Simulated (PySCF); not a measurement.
**[RuCp(CO)2(PH3)]+: computed shieldings and shifts**

[RuCp(CO)2(PH3)]+, [C7H8O2PRu]+.

Bonds: Ru1-C2, Ru1-C3, Ru1-C4, Ru1-C5, Ru1-C6, Ru1-C12, Ru1-C14, Ru1-P16, C2-C3, C2-C6, C3-C4, C4-C5, C5-C6, C12-O13, C14-O15. C2 carries H7; C3 carries H8; C4 carries H9; C5 carries H10; C6 carries H11; P16 carries H17, H18, H19.

Total charge +1.

GIAO calculations in PySCF 2.14.0 with density-fitted response routines on the PBE0-D3(BJ)/def2-SVP structure: isolated species, scalar relativity only through the core potential, equivalent atoms averaged; basis pcSseg-1 (def2-TZVP on Ru).

Problem. Give the isotropic shieldings (ppm) with PBE0, wB97X-D.

Solution. 
```
             atoms                             environment   PBE0  wB97X-D
               P16            phosphorus bonded to Ru, 3 H  446.3    444.6
           O13/O15                      oxygen bonded to C  -99.9   -103.5
           C12/C14                  carbon bonded to O, Ru  -31.6    -34.2
    C2/C3/C4/C5/C6             carbon bonded to 2 C, Ru, H   91.0     91.4
  H7/H8/H9/H10/H11  hydrogen on a carbon bonded to 2 C, Ru  25.76    25.93
       H17/H18/H19   hydrogen on a phosphorus bonded to Ru  26.61    26.86
HOMO–LUMO gap (eV)                                       –   6.24     9.76
```

Problem. And the chemical shifts, against references computed in the same way?

Solution. 
| atoms | nucleus, reference | PBE0 | wB97X-D |
| --- | --- | --- | --- |
| P16 | ³¹P, H3PO4 | -136.2 | -137.4 |
| O13/O15 | ¹⁷O, H2O | 434.5 | 436.7 |
| C12/C14 | ¹³C, TMS | 216.0 | 218.7 |
| C2/C3/C4/C5/C6 | ¹³C, TMS | 93.4 | 93.1 |
| H7/H8/H9/H10/H11 | ¹H, TMS | 5.50 | 5.45 |
| H17/H18/H19 | ¹H, TMS | 4.66 | 4.52 |

Problem. Which part of the shielding of P16 depends on the functional?

Solution. Diamagnetic: PBE0 967, wB97X-D 967 ppm; paramagnetic: PBE0 -521, wB97X-D -523 ppm. The diamagnetic part, set mainly by inner electrons, hardly moves; the paramagnetic part goes with low-lying magnetically allowed excitations and carries the spread.

Ru is described by an effective core potential, so it has no shielding of its own here; spin–orbit effects on the atoms bonded to it, which can be large, are absent, and the values of these neighbours are rough. The averaged C atoms aren't alike in the static structure (σ from 80 to 99 ppm); the average presumes fast exchange among these sites. Unscaled 17O shifts of doubly bonded oxygen tend to come out too high, by tens of ppm or more. Experimental scales use liquid or dissolved standards, which lie at an offset from isolated H2O (liquid H2O: subtract about 36 ppm) and H3PO4.

Wall times with 19 atoms in the input: PBE0/pcSseg-1 Ru:def2-TZVP NMR shielding, 3.1 min; wB97X-D/pcSseg-1 Ru:def2-TZVP NMR shielding, 3.2 min. They ran on one thread of Arm Neoverse N1. The times give a sense of scale, and aren't a controlled comparison. The hosts were shared, so the times are rough.
